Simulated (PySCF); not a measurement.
Forms of one composition: C2B10H12. Gas-phase values, no solvent. Each species was relaxed from one start; no search for lower structures was made at this level.

The LUMO from two functionals at the same geometries (B3LYP-D3(BJ)/def2-SVP), both in PySCF: PBE-D3(BJ)/def2-SVP and CAM-B3LYP-D3(BJ)/def2-SVP. 

```json
[
 {"species": "ortho-carborane", "PBE-D3(BJ)/def2-SVP (eV)": "-1.21", "CAM-B3LYP-D3(BJ)/def2-SVP (eV)": "0.81"},
 {"species": "meta-carborane", "PBE-D3(BJ)/def2-SVP (eV)": "-1.06", "CAM-B3LYP-D3(BJ)/def2-SVP (eV)": "0.96"},
 {"species": "para-carborane", "PBE-D3(BJ)/def2-SVP (eV)": "-1.01", "CAM-B3LYP-D3(BJ)/def2-SVP (eV)": "1.01"}
]
```

Over these rows, drawn at random from the members with no instability flagged (it was tested for open shells, ions and some series alone), PBE minus CAM-B3LYP-D3(BJ): mean -2.02 eV, from -2.02 eV to -2.01 eV.
